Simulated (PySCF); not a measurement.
**Electric field gradients and quadrupole coupling constants**

Species: C8H6O2.
SMILES with atom numbers: `[cH:1]1[cH:2][o:3][c:4](-[c:5]2[cH:6][cH:7][o:8][cH:9]2)[cH:10]1` (hydrogens: H11 on C1; H12 on C2; H13 on C6; H14 on C7; H15 on C9; H16 on C10)

Cartesian coordinates in Å at the PBE0-D3(BJ)/def2-SVP level; atoms count from 1:
```xyz
16
C8H6O2 angstrom
C      2.6413   -0.2276   -0.2705
C      2.2740   -0.0718    1.0326
O      0.9320    0.0232    1.1343
C      0.4123   -0.0706   -0.1130
C     -1.0241    0.0075   -0.2431
C     -1.7953   -0.0732   -1.4535
C     -3.0963    0.0495   -1.0762
O     -3.1900    0.1981    0.2603
C     -1.9410    0.1729    0.7624
C      1.4267   -0.2270   -1.0216
H      3.6550   -0.3307   -0.6510
H      2.8308   -0.0120    1.9637
H     -1.4203   -0.2057   -2.4654
H     -4.0327    0.0500   -1.6278
H     -1.8398    0.2824    1.8380
H      1.3153   -0.3296   -2.0983
```

Field gradients from the PBE0/pcSseg-1 density (PySCF, non-relativistic), principal values in atomic units, ordered |Vxx| ≤ |Vyy| ≤ |Vzz|:

```tsv
atom	Vxx	Vyy	Vzz
O3	-0.6748	-0.7970	1.4718
O8	-0.7202	-0.7234	1.4436
```

Q: Find the asymmetry η = (Vxx − Vyy)/Vzz and the couplings χ = eQV/h (234.96 MHz × Q in barn × V in au), with Q(17O) = −0.0256 b.

A: 
```json
{"atom": "O3", "environment": "furan-type oxygen", "nucleus": "17O", "η": "0.08", "χzz (MHz)": "-8.85", "χxx (MHz)": "4.06", "χyy (MHz)": "4.79"}
{"atom": "O8", "environment": "furan-type oxygen", "nucleus": "17O", "η": "0.00", "χzz (MHz)": "-8.68", "χxx (MHz)": "4.33", "χyy (MHz)": "4.35"}
```

The gradient is axial or nearly so (η below 0.05) at O8. 

Q: What is Vzz at O3 in SI units (1 au = 9.71736 × 10²¹ V/m²)?

A: 1.4718 au = 14.302 × 10²¹ V/m².

Q: What couplings would deuterons (Q(2H) = 0.00286 b) have in place of the hydrogens, at this geometry?

A: 
```csv
atom,bonded to,bond length (Å),Vzz (au),η,χzz (kHz)
H11,C1,1.088,0.3174,0.07,213
H12,C2,1.087,0.3128,0.12,210
H13,C6,1.087,0.3175,0.08,213
H14,C7,1.087,0.3120,0.11,210
H15,C9,1.086,0.3128,0.11,210
H16,C10,1.087,0.3187,0.08,214
```

Geometry: PBE0-D3(BJ)/def2-SVP, one conformer, isolated molecule. These gradients aren't converged with respect to the basis.

These values come from a run that also computed NMR shieldings. Hardware: an x86-64 server with one thread, no GPU, on a shared host. Cost: 44 s wall.
